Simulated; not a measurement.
cis-WO2(acac)2 (C₁₀H₁₄O₆W). Charge 0, multiplicity 1. Geometry PBE-D4/def2-SVP, basis def2-TZVP.

```json
{"run": "A", "HOMO (eV)": "-6.24", "LUMO (eV)": "-2.81"}
{"run": "B", "HOMO (eV)": "-5.98", "LUMO (eV)": "-2.93"}
{"run": "C", "HOMO (eV)": "-9.33", "LUMO (eV)": "-0.05"}
{"run": "D", "HOMO (eV)": "-9.70", "LUMO (eV)": "0.02"}
{"run": "E", "HOMO (eV)": "-7.18", "LUMO (eV)": "-2.10"}
```

In the def2 sets W takes a core potential; there is no spin–orbit coupling. LC-ωPBE has ω = 0.4 bohr⁻¹. Single mean-field runs in def2-TZVP are fitted with def2-universal-jkfit.

Q: The runs used LC-ωPBE, PBE, PBE0, r2SCAN, ωB97M-V. Estimate which is which.

A: A r2SCAN (0 % exact exchange); B PBE (0 % exact exchange); C ωB97M-V (range-separated); D LC-ωPBE (range-separated); E PBE0 (25 % exact exchange). Exact exchange lowers occupied and raises empty levels; among semilocal functionals meta-GGAs tend to open the gap a little, and such runs are hard to tell apart. The gap grows from 3.05 eV (PBE) to 9.73 eV (LC-ωPBE).

Cost: 5 timed runs behind this (inputs of 31 atoms) took 12 to 21 s of wall time each (median 15 s), on one NVIDIA H100 GPU, with 2 threads of AMD EPYC 7R13. The hosts and some GPUs were shared with other jobs. The program was a development build.
